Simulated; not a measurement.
A set of 12 reactions (redistribution), with CCSD(T)/CBS values in kJ/mol:

```csv
reaction,ΔE
`[NH2][GeH]1[NH]C[O]1` + `CO[SiH2]Cl` → `[Cl][GeH]1[NH]C[O]1` + `CO[SiH2]N`,-6.5
`C[Si@H](F)[C@@H](F)Cl` + `BC[SiH2]O` → `C[SiH](F)[SiH2]O` + `BCC(F)Cl`,44.8
`OP[SiH2][SiH3]` + `O[SiH]1C[Se]1` → `[SiH3][SiH]1C[Se]1` + `O[SiH2]PO`,-0.6
`[OH][SnH2][O][SiH3]` + `CB[SiH2]Cl` → `[SiH3][O][SnH3]` + `CB[SiH](O)Cl`,-66.2
`[OH][SnH2][O][SiH3]` + `CC=[Se]` → `[SiH3]C=[Se]` + `C[O][SnH2][OH]`,191.6
`C[O][V](=[O])([OH])[OH]` + `C[N](C)[W](=[O])(=[O])[F]` → `[O]=[V]([OH])([OH])[F]` + `C[O][W](=[O])(=[O])[N](C)C`,5.2
`OB[SiH2][AlH2]` + `F[SiH2][SiH](F)S` → `OB[SiH2][SiH2]F` + `F[SiH]([AlH2])S`,-2.7
`[OH][Al]([OH])[OH]` + `C[CH](C)[Cd][NH2]` → `C[CH](C)[Al]([OH])[OH]` + `[NH2][Cd][OH]`,109.9
`CCOBS` + `[SiH3]OBCl` → `[SiH3]OBS` + `CCOBCl`,5.6
`[NH2][Sn][SH]` + `[NH2][GaH][CH2]F` → `[NH2][Sn][NH2]` + `F[CH2][GaH][SH]`,16.5
`S[SiH2][SiH2]CCl` + `C=[N][SnH3]` → `C=N[SiH2]S` + `ClC[SiH2][SnH3]`,-80.3
`[F][Ge]([F])([SH])[Cl]` + `COB(O)Cl` → `[F][Ge]([F])([Cl])[Cl]` + `COB(O)S`,8.9
```

Program: an electronic-structure code. Geometries: PBE0-D4/def2-TZVP. ΔE: electronic, gas phase. CCSD(T)/CBS adds triple-zeta CCSD(T) − MP2 to the extrapolated MP2 energy (def2 sets, frozen cores). This one scheme is used for every species. DFT in def2-TZVPP. B3LYP here is the variant with VWN-RPA as its local correlation; programs differ in this. def2 core potentials past Kr. For Cd, Ga, Ge, Se, Sn, V, W outer-core shells are correlated without core-valence functions, which leaves a few kJ/mol of doubt a bond. Scalar relativity is left out up to krypton. One conformer a species, not always the lowest. Close contacts that the SMILES don't draw, and that count in the energies: S···Al 2.53 Å in `F[SiH]([AlH2])S`.

**Question.** Give the mean, mean absolute and largest difference (level minus CCSD(T)/CBS, kJ/mol) for: PBE-D4, r2SCAN-D4, PBE0-D4, ωB97M-V, PBE, r2SCAN, PBE0, B3LYP, HF/def2-TZVPP, MP2/def2-TZVPP, SCS-MP2/def2-TZVPP, CCSD/def2-TZVPP, CCSD(T)/def2-TZVPP, HF/def2-QZVPP. (Best estimate.)

**Answer.** Computed: 
```csv
level,mean,mean absolute,largest
PBE-D4,-3.7,5.9,-13.5
r2SCAN-D4,-1.7,3.0,-7.3
PBE0-D4,-3.2,4.1,-7.9
ωB97M-V,-2.7,4.0,-8.3
PBE,-3.2,5.8,-13.7
r2SCAN,-1.5,2.9,-7.0
PBE0,-2.8,4.0,-9.3
B3LYP,-1.3,3.1,-6.6
HF/def2-TZVPP,-0.4,7.4,25.9
MP2/def2-TZVPP,1.1,3.8,16.1
SCS-MP2/def2-TZVPP,0.6,2.8,11.0
CCSD/def2-TZVPP,-0.7,3.0,-7.2
CCSD(T)/def2-TZVPP,-0.7,2.4,7.0
HF/def2-QZVPP,-0.2,7.2,26.4
```

The largest T1 diagnostic in the set is 0.032, for `[O]=[V]([OH])([OH])[F]` (customary mark 0.02).

CCSD(T)/CBS is a level of theory with its own doubt, and the functionals carry their triple-zeta basis error, so these figures describe this set and don't rank the functionals.

Wall times of runs on species here (5 to 17 atoms): PBE-D4/def2-TZVPP single point (47 runs), 0.8 to 16 s each on 2 to 4 threads, plus one NVIDIA H100 GPU for 4 of the runs; B97M-V/def2-TZVPP single point (31 runs), 2.7 to 32 s each on 2 to 4 threads, plus one NVIDIA H100 GPU for 3 of the runs; CCSD(T)/def2-QZVPP single point (6 runs), 6.5 s to 3.7 min each on one NVIDIA H100 GPU, with 2 to 3 threads; PBE0-D4/def2-TZVP vibrational analysis (29 runs), 31 s to 11 min each on 2 to 4 threads, plus one NVIDIA H100 GPU for 2 of the runs. They ran on various AMD EPYC, Arm Neoverse and Intel Xeon processors (where recorded). Some hosts and some GPUs were shared, so the times are rough. The program was a development build.
